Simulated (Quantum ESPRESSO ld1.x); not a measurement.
All-electron atom: the berkelium ion Bk2+ in [Rn] 5f7 7s2 (not the ground configuration). Method: Dirac Kohn-Sham, PBEsol, spin-unpolarised, spherical densities, point nucleus; open shells fill j = l - 1/2 first; computed with ld1.x of Quantum ESPRESSO 7.5.

Radial electron density D(r) = 4 pi r^2 rho(r):

```
   r/bohr * D(r) (the largest magnitude, 190, reaches the edge; | marks zero)
0.0005174 |   *
0.0007068 |     *
0.0009656 |        *
 0.001319 |            *
 0.001802 |                 *
 0.002462 |                       *
 0.003364 |                               *
 0.004595 |                                      *
 0.006278 |                                           *
 0.008577 |                                            *
  0.01172 |                                         *
  0.01601 |                                      *
  0.02187 |                                         *
  0.02988 |                                                  *
  0.04081 |                                                      *
  0.05576 |                                               *
  0.07618 |                                             *
   0.1041 |                                                     *
   0.1422 |                                             *
   0.1942 |                                 *
   0.2653 |                                       *
   0.3625 |                           *
   0.4952 |              *
   0.6766 |            *
   0.9243 |       *
    1.263 |   *
    1.725 | *
    2.357 |*
     3.22 *
    4.399 *
    6.009 *
    8.209 *
```

D(r) has 4 maxima, at r = 0.00792, 0.0389, 0.109, 0.267 bohr, and minima at 0.0167, 0.0687, 0.193 bohr, inside which lie 2.09, 10.85, 30.28 electrons.

Run time: the run behind this took 0.95 s of wall time on one thread (processor not recorded).
